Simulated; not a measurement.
The fermium ion Fm22+, configuration [Xe] 4f14 5d10. Calculated with a radial shooting solver on a logarithmic mesh with Libxc functionals: Dirac Kohn-Sham, PBE, spin-unpolarised, spherical densities, point nucleus.

Normalised radial functions P(r) = r R(r) (large component), r in bohr:

r	5d5/2	6s1/2
0.0005009	0.0000	0.0819
0.0005739	0.0000	0.0890
0.0006627	0.0000	0.0970
0.0007593	0.0000	0.1051
0.0008699	0.0000	0.1136
0.001005	0.0000	0.1231
0.001151	0.0000	0.1324
0.001329	0.0001	0.1425
0.001523	0.0001	0.1522
0.001745	0.0001	0.1618
0.002015	0.0002	0.1718
0.002309	0.0003	0.1806
0.002645	0.0004	0.1885
0.003055	0.0006	0.1955
0.0035	0.0009	0.2000
0.004009	0.0013	0.2021
0.00463	0.0020	0.2008
0.005305	0.0028	0.1954
0.006127	0.0042	0.1842
0.007019	0.0061	0.1677
0.008042	0.0087	0.1444
0.009287	0.0127	0.1118
0.01064	0.0181	0.0731
0.01219	0.0255	0.0268
0.01408	0.0365	-0.0296
0.01613	0.0507	-0.0877
0.01848	0.0698	-0.1476
0.02134	0.0967	-0.2079
0.02445	0.1299	-0.2558
0.02824	0.1746	-0.2889
0.03235	0.2267	-0.2955
0.03706	0.2886	-0.2710
0.0428	0.3629	-0.2060
0.04904	0.4378	-0.1077
0.05618	0.5104	0.0199
0.06489	0.5737	0.1700
0.07434	0.6066	0.3010
0.08585	0.5951	0.3947
0.09836	0.5246	0.4095
0.1127	0.3850	0.3318
0.1301	0.1613	0.1482
0.1491	-0.1058	-0.0921
0.1708	-0.3930	-0.3400
0.1973	-0.6625	-0.5274
0.226	-0.8219	-0.5591
0.259	-0.8338	-0.4105
0.2991	-0.6519	-0.0785
0.3426	-0.3044	0.3123
0.3957	0.1910	0.6624
0.4533	0.6880	0.7967
0.5194	1.1115	0.6602
0.5998	1.3852	0.2349
0.6872	1.4339	-0.3174
0.7873	1.2921	-0.8445
0.9093	1.0036	-1.2000
1.042	0.6898	-1.2615
1.193	0.4120	-1.0846
1.378	0.2014	-0.7556
1.579	0.0853	-0.4420
1.824	0.0276	-0.2012
2.089	0.0075	-0.0764
2.394	0.0016	-0.0228
2.765	0.0002	-0.0047
3.167	0.0000	-0.0008

5d5/2: eigenvalue -600.77 eV, 2 radial nodes at r = 0.142, 0.375 bohr, <r> = 0.692 bohr, 90 % of the charge inside 0.984 bohr. 6s1/2 (empty): eigenvalue -470.14 eV, 5 radial nodes at r = 0.0131, 0.0551, 0.142, 0.308, 0.637 bohr, <r> = 1.00 bohr, 90 % of the charge inside 1.38 bohr.

The run behind this took 0.19 s on one thread (processor not recorded).
